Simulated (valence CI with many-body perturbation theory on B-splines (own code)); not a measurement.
The numbers below are computed, except where a source is named.
**Level structure of Bk46+**

Level of theory: relativistic CI+MBPT: five valence electrons over a frozen Dirac-Fock core [Kr] 4d10, a basis of 7 s, 7 p, 7 d, 7 f, 4 g, 2 h functions for each j, with the one-electron correlation potential Σ1, the two-electron term Σ2, the three-electron term Σ3, Breit, model QED; selected CI, second order for the rest, scaled by the run's own slope (own B-spline code, finite nucleus).

No measured spectrum was set against this ion. As an estimate, large intervals hold to a few tenths of a per cent, small ones and those within an open d or f shell to about a per cent. Among the levels kept, up to 920 cm⁻¹ of a level comes from second order outside the variational space, and about a tenth of that is noise between levels of different J, which matters for small intervals. Only levels of the ground parity were solved; by the run's estimate the other parity begins above the list, which can be wrong where configurations are misplaced.

Levels 136 to 180 of 194, with energies above the lowest level, (4f5/2^5) J=5/2. "Leading %" is the weight of the configuration and term that name the level; weights of strongly mixed levels are sums over their largest components and can fall short. In the jj column 3d3/2^4 stands for four electrons in 3d with j = 3/2.

| No. | Configuration | Term | J | E (eV) | Leading % | Leading jj | Second component |
| --- | --- | --- | --- | --- | --- | --- | --- |
| 136 | 4f5 | 2I° | 13/2 | 78.127 | 44 | 4f5/2^2 4f7/2^3 (90 %) | 42 % 4f5 2K° |
| 137 | 4f5 | 2G° | 7/2 | 78.192 | 33 | 4f5/2 4f7/2^4 (51 %) | 29 % 4f5 2F° |
| 138 | 4f5 | 2N° | 21/2 | 78.201 | 53 | 4f5/2 4f7/2^4 (97 %) | 26 % 4f5 4M° |
| 139 | 4f5 | 2P° | 1/2 | 78.238 | 44 | 4f5/2^2 4f7/2^3 (51 %) | 42 % 4f5 4D° |
| 140 | 4f5 | 2H° | 9/2 | 78.383 | 35 | 4f5/2 4f7/2^4 (72 %) | 27 % 4f5 4F° |
| 141 | 4f5 | 2L° | 15/2 | 78.526 | 44 | 4f5/2^2 4f7/2^3 (82 %) | 39 % 4f5 4I° |
| 142 | 4f5 | 4G° | 11/2 | 79.026 | 26 | 4f5/2 4f7/2^4 (70 %) | 25 % 4f5 2H° |
| 143 | 4f5 | 4F° | 3/2 | 79.102 | 43 | 4f5/2^2 4f7/2^3 (87 %) | 17 % 4f5 4D° |
| 144 | 4f5 | 2G° | 7/2 | 79.134 | 46 | 4f5/2^2 4f7/2^3 (92 %) | 16 % 4f5 4F° |
| 145 | 4f5 | 2H° | 9/2 | 79.756 | 35 | 4f5/2^2 4f7/2^3 (72 %) | 24 % 4f5 4F° |
| 146 | 4f5 | 2I° | 13/2 | 80.179 | 47 | 4f5/2 4f7/2^4 (53 %) | 28 % 4f5 2K° |
| 147 | 4f5 | 2F° | 7/2 | 80.395 | 36 | 4f5/2 4f7/2^4 (53 %) | 32 % 4f5 2G° |
| 148 | 4f5 | 4G° | 11/2 | 80.419 | 40 | 4f5/2^2 4f7/2^3 (84 %) | 40 % 4f5 2I° |
| 149 | 4f5 | 4G° | 5/2 | 80.570 | 31 | 4f5/2^2 4f7/2^3 (75 %) | 25 % 4f5 4D° |
| 150 | 4f5 | 2K° | 15/2 | 81.654 | 50 | 4f5/2 4f7/2^4 (66 %) | 24 % 4f5 4I° |
| 151 | 4f5 | 2I° | 13/2 | 82.582 | 48 | 4f5/2 4f7/2^4 (64 %) | 22 % 4f5 2K° |
| 152 | 4f5 | 4F° | 5/2 | 82.593 | 41 | 4f5/2 4f7/2^4 (59 %) | 20 % 4f5 4D° |
| 153 | 4f5 | 2H° | 9/2 | 82.708 | 43 | 4f5/2^2 4f7/2^3 (51 %) | 26 % 4f5 2G° |
| 154 | 4f5 | 4G° | 11/2 | 82.840 | 36 | 4f5/2 4f7/2^4 (64 %) | 25 % 4f5 2I° |
| 155 | 4f5 | 2D° | 3/2 | 82.931 | 30 | 4f5/2 4f7/2^4 (80 %) | 23 % 4f5 2P° |
| 156 | 4f5 | 2H° | 9/2 | 83.559 | 36 | 4f5/2 4f7/2^4 (87 %) | 29 % 4f5 2G° |
| 157 | 4f5 | 2F° | 5/2 | 84.549 | 52 | 4f5/2 4f7/2^4 (85 %) | 27 % 4f5 2D° |
| 158 | 4f5 | 2G° | 7/2 | 84.801 | 41 | 4f5/2 4f7/2^4 (56 %) | 37 % 4f5 2F° |
| 159 | 4f5 | 2D° | 3/2 | 85.350 | 28 | 4f5/2 4f7/2^4 (86 %) | 25 % 4f5 2P° |
| 160 | 4f5 | 4G° | 7/2 | 86.024 | 36 | 4f5/2^2 4f7/2^3 (77 %) | 28 % 4f5 2F° |
| 161 | 4f5 | 2F° | 5/2 | 86.875 | 49 | 4f5/2^2 4f7/2^3 (40 %) | 28 % 4f5 2D° |
| 162 | 4f5 | 2P° | 1/2 | 86.955 | 59 | 4f5/2^2 4f7/2^3 (59 %) | 37 % 4f5 4D° |
| 163 | 4f5 | 2K° | 15/2 | 87.501 | 67 | 4f5/2^2 4f7/2^3 (68 %) | 26 % 4f5 2L° |
| 164 | 4f5 | 2H° | 11/2 | 87.757 | 50 | 4f5/2 4f7/2^4 (90 %) | 23 % 4f5 2I° |
| 165 | 4f5 | 2F° | 5/2 | 88.072 | 34 | 4f5/2 4f7/2^4 (69 %) | 23 % 4f5 4G° |
| 166 | 4f5 | 2P° | 3/2 | 88.437 | 35 | 4f5/2^2 4f7/2^3 (48 %) | 32 % 4f5 2D° |
| 167 | 4f5 | 2G° | 9/2 | 88.978 | 40 | 4f5/2^2 4f7/2^3 (48 %) | 32 % 4f5 2H° |
| 168 | 4f5 | 4I° | 13/2 | 89.114 | 35 | 4f5/2 4f7/2^4 (82 %) | 22 % 4f5 2I° |
| 169 | 4f5 | 2G° | 7/2 | 90.383 | 27 | 4f5/2 4f7/2^4 (82 %) | 25 % 4f5 4D° |
| 170 | 4f5 | 2H° | 11/2 | 90.806 | 56 | 4f5/2 4f7/2^4 (56 %) | 20 % 4f5 2I° |
| 171 | 4f5 | 2G° | 9/2 | 91.162 | 42 | 4f5/2^2 4f7/2^3 (74 %) | 36 % 4f5 2H° |
| 172 | 4f5 | 2H° | 11/2 | 93.028 | 51 | 4f5/2 4f7/2^4 (54 %) | 27 % 4f5 2I° |
| 173 | 4f5 | 4D° | 7/2 | 93.367 | 24 | 4f5/2 4f7/2^4 (75 %) | 20 % 4f5 2G° |
| 174 | 4f5 | 2L° | 17/2 | 93.544 | 60 | 4f5/2 4f7/2^4 (93 %) | 24 % 4f5 2M° |
| 175 | 4f5 | 2I° | 13/2 | 94.347 | 53 | 4f5/2 4f7/2^4 (93 %) | 27 % 4f5 2K° |
| 176 | 4f5 | 2K° | 15/2 | 94.685 | 56 | 4f5/2 4f7/2^4 (52 %) | 18 % 4f5 2L° |
| 177 | 4f5 | 4G° | 9/2 | 94.701 | 29 | 4f5/2 4f7/2^4 (87 %) | 28 % 4f5 2G° |
| 178 | 4f5 | 2P° | 3/2 | 94.900 | 55 | 4f5/2^2 4f7/2^3 (72 %) | 37 % 4f5 2D° |
| 179 | 4f5 | 4F° | 3/2 | 97.189 | 28 | 4f5/2 4f7/2^4 (80 %) | 23 % 4f5 2D° |
| 180 | 4f5 | 2F° | 5/2 | 97.392 | 48 | 4f5/2 4f7/2^4 (56 %) | 37 % 4f5 2D° |

Where two levels of one J and parity lie close, their mixing, g and order are uncertain.

The run behind this took 5 min of wall time on one thread of Intel Xeon at 2.3 GHz. The host was shared with other jobs.
